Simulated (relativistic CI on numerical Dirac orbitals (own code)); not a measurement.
# One change at a time: Cf⁹¹⁺

Base calculation: Dirac-Coulomb-Breit CI, KLI orbitals optimised for each configuration, model QED, unscaled Slater integrals.

CI space (outside the closed core 1s2): 2s2.2p3, 2s.2p4, 2p5, 2s2.2p2.3s, 2s2.2p2.3p, 2p4.3s, 2s2.2p2.3d, 2p4.3p, 2p4.3d, 2s.2p3.3s, 2s.2p3.3p, 2s.2p3.3d, 2s2.2p2.4s, 2s2.2p2.4p, 2s2.2p2.4d, 2s2.2p2.4f. Levels of other configurations are missing.

Variants: (1) valence Slater integrals scaled by 0.9; (2) configuration mixing switched off; (3) Breit term removed. Shifts of the energy above 2s2.2p3 2P°_3/2, in eV, for the lowest level and the first level of each name with at least 55 % of one term (blank where a level changes its place among those of its configuration and J or its character, or is not in the variant):

| Level | Base | Δ(1) | Δ(2) | Δ(3) |
| --- | --- | --- | --- | --- |
| 2s2.2p3 2P°_3/2 | 0.0 | 0.0 | 0.0 | 0.0 |
| 2s2.2p3 4S°_3/2 | 5427.2 | +5.3 | -2.1 | +60.4 |
| 2s2.2p3 2D°_5/2 | 5446.3 | +0.9 | -2.1 | +84.9 |
| 2s2.2p3 2P°_1/2 | 5534.6 | -4.6 | -0.6 | +53.0 |
| 2s.2p4 4P_5/2 | 5987.0 | +7.8 | -1.8 | +24.5 |
| 2s.2p4 2S_1/2 | 6150.0 | -5.8 | -1.5 | -2.6 |
| 2s.2p4 4P_3/2 | 11466.3 | +10.2 | -2.6 | +67.8 |
| 2s.2p4 2D_5/2 | 11509.1 | +3.2 | -2.4 | +96.0 |
| 2s.2p4 2P_1/2 | 11624.3 | -5.3 | -2.1 | +67.0 |
| 2s.2p4 2D_3/2 | 11626.1 | -6.9 | -2.0 | +80.1 |
| 2p5 2P°_3/2 | 12244.6 | -0.5 | -9.2 | +19.9 |
| 2p5 2P°_1/2 | 17727.2 | +0.9 | -3.5 | +79.7 |
| 2s2.2p2.3s 4P_3/2 | 20617.4 | +4.3 | -0.9 | +89.4 |
| 2s2.2p2.3s 2P_1/2 | 20632.3 | +2.7 | -1.6 | +90.1 |

At this charge energies of transitions that change n are usually good to better than 1 %, and those within a shell (Δn = 0) to a few per cent.

Ionisation energy from the two ground configurations alone: base 30446.1 eV; Breit term removed 30484.9 eV. The NIST ASD value (theoretical) is 30500 eV.

LS names give the leading component of a level, which can be under half, so a name can repeat, a term be missing and a line seem to break the LS rules.

Timing: 4 timed runs behind this took 0.43 to 0.91 s of wall time each, on one thread (processor not recorded).
